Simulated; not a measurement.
Results of a calculation; reference values are marked as such.
Ionisation ladder of protactinium, from Pa22+ to Pa43+. Each ion is in the ground configuration listed by NIST, and IE = E(next ion) - E(this ion). Code: a radial shooting solver on a logarithmic mesh with Libxc functionals. Model: scalar-relativistic Kohn-Sham, r2SCAN, spin-polarised, spherical densities, finite nucleus; open shells are filled with parallel spins first (spin-orbit coupling, left out, can overturn this in heavy ions); meta-GGA in the generalised Kohn-Sham scheme; Fermi nuclear charge, rms radius 5.6995 fm.

species	configuration	E (hartree)	IE, Delta-SCF (eV)	-e(HOMO) (eV)	HOMO	<r> HOMO (bohr)	IE, NIST (eV)	kind	error (eV)
Pa22+	[Xe] 4f14 5d1	-27017.7082	541.53	528.12	5d up	0.782	546	theory	-4.5
Pa23+	[Xe] 4f14	-26997.8072	692.97	678.38	5p	0.707	690	theory	+3.0
Pa24+	[Kr] 4d10 4f14 5s2 5p5	-26972.3411	722.93	708.55	5p down	0.702	720	theory	+2.9
Pa25+	[Kr] 4d10 4f14 5s2 5p4	-26945.7741	752.40	738.28	5p down	0.697	760	theory	-7.6
Pa26+	[Kr] 4d10 4f14 5s2 5p3	-26918.1239	793.91	778.87	5p up	0.691	790	theory	+3.9
Pa27+	[Kr] 4d10 4f14 5s2 5p2	-26888.9481	824.86	810.06	5p up	0.686	880	theory	-55.1
Pa28+	[Kr] 4d10 4f14 5s2 5p1	-26858.6349	855.23	840.74	5p up	0.681	920	theory	-64.8
Pa29+	[Kr] 4d10 4f14 5s2	-26827.2059	1004.0	988.66	5s	0.626	1020	theory	-16.0
Pa30+	[Kr] 4d10 4f14 5s1	-26790.3080	1041.9	1026.4	5s up	0.622	1060	theory	-18.1
Pa31+	[Kr] 4d10 4f14	-26752.0177	1227.3	1197.6	4f	0.345	1150	theory	+77.3
Pa32+	[Kr] 4d10 4f13	-26706.9145	1288.2	1258.0	4f down	0.342	1220	theory	+68.2
Pa33+	[Kr] 4d10 4f12	-26659.5731	1350.1	1319.4	4f down	0.338	1300	theory	+50.1
Pa34+	[Kr] 4d10 4f11	-26609.9580	1412.9	1381.8	4f down	0.334	1370	theory	+42.9
Pa35+	[Kr] 4d10 4f10	-26558.0350	1476.6	1445.1	4f down	0.331	1450	theory	+26.6
Pa36+	[Kr] 4d10 4f9	-26503.7707	1541.2	1509.3	4f down	0.328	1520	theory	+21.2
Pa37+	[Kr] 4d10 4f8	-26447.1333	1606.6	1574.3	4f down	0.325	1600	theory	+6.6
Pa38+	[Kr] 4d10 4f7	-26388.0927	1695.2	1661.8	4f up	0.320	1670	theory	+25.2
Pa39+	[Kr] 4d10 4f6	-26325.7949	1763.8	1730.0	4f up	0.317	1760	theory	+3.8
Pa40+	[Kr] 4d10 4f5	-26260.9759	1833.3	1799.0	4f up	0.314	1830	theory	+3.3
Pa41+	[Kr] 4d10 4f4	-26193.6026	1903.7	1869.0	4f up	0.311	1910	theory	-6.3
Pa42+	[Kr] 4d10 4f3	-26123.6427	1974.9	1939.9	4f up	0.308	1980	theory	-5.1
Pa43+	[Kr] 4d10 4f2	-26051.0651	2047.0	2011.6	4f up	0.305	2060	theory	-13.0

Reference values: NIST Atomic Spectra Database (exp. = measured, semi-emp. = semi-empirical, theory = theoretical value adopted there). The ionisation energy per charge of the ion left behind rises most, in proportion, at Pa23+ ([Xe] 4f14), from 23.545 to 28.874 eV. Open shells are spherical and high-spin; term and fine-structure splittings are not resolved. Spin-orbit splitting is averaged out at the scalar-relativistic level.

Time and hardware: 23 timed runs behind this needed 0.18 to 0.26 s of wall time each (median 0.2 s), on one thread (processor not recorded).
